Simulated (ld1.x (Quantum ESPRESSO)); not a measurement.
## Pd: RRKJ pseudisation with LDA (PZ), scalar-relativistic reference atom.

ld1.x (Quantum ESPRESSO) 7.5 input, shortened:

```
&input
   title='Pd', zed=46., rel=1, dft='PZ', iswitch=3,
   config='[Kr] 4d8.5 5s0 5p0'
 /
 &inputp
   pseudotype=2, tm=.false., lloc=-1, rcloc=0.90,
   nlcc=.true., new_core_ps=.true., rcore=1.20
 /
3
5S  1  0   0.00   0.00  2.10  2.10  0.0
5P  2  1   0.00   0.00  2.85  2.85  0.0
4D  3  2   8.50   0.00  1.20  1.20  0.0
 &test
   configts(1)='4d8.5 5s0 5p0'
 /
```

Task: Does the generator finish with these settings?

Result: No. ld1.x (Quantum ESPRESSO) 7.5 stopped with "compute_phi: phi has nodes before r_c": the RRKJ expansion in Bessel functions gave a pseudo-wave with a node inside its radius. Before that it printed "This function has    1 nodes for 0 < r <    2.109".

Timing: the calculation behind this lasted 0.12 s of wall time on one thread (processor not recorded).
